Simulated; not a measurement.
Gas-phase electronic energies from the program, PBE0-D4/def2-TZVP geometries. CCSD(T)/CBS adds triple-zeta CCSD(T) − MP2 to the extrapolated MP2 energy (def2 sets, frozen cores). Functionals use def2-TZVPP. One conformer a species, not always the lowest.

`BB[SiH2]C` + `CC(=O)O` → `BOC(C)=O` + `B[SiH2]C`  (cleavage of the B–B bond)

(1) Is it downhill or uphill in electronic energy at CCSD(T)/CBS, and by how much? (Estimate.)

(2) What do these levels give: r2SCAN0-D4, CAM-B3LYP-D4, ωB97X-V, MP2/def2-SVP, HF/def2-TZVPP, MP2/CBS(def2)? (Best estimate.)

Largest T1 diagnostic among the species: 0.015.

Answers

(1) The calculation gave: Downhill: ΔE = -94.3 kJ/mol.

(2) The calculation gave: r2SCAN0-D4 -82.8, CAM-B3LYP-D4 -94.7, ωB97X-V -90.2, MP2/def2-SVP -112.8, HF/def2-TZVPP -113.4, MP2/CBS(def2) -97.4 kJ/mol.

From BLYP to BHLYP (50 % exact exchange), in def2-TZVPP and without D4, ΔE moves by −15.4 kJ/mol. Leaving LDA and LC-ωPBE aside and taking each functional with its dispersion term where it has one, the values, not all of them listed here, spread over 29.8 kJ/mol, from BHLYP-D4 to PBE-D4. At CCSD(T), def2-SVP lies −16.4 kJ/mol from the extrapolated value and def2-TZVPP −2.8 kJ/mol.

Wall times of runs on species here (8 to 12 atoms): PBE-D4/def2-TZVPP single point (4 runs), 1.1 to 4 s each; PBE0-D4/def2-TZVP vibrational analysis (4 runs), 43 s to 3.5 min each. They ran on 2 to 4 threads of Arm Neoverse V1 or Arm Neoverse V2 (where recorded). Some hosts were shared, and the program was a development build.
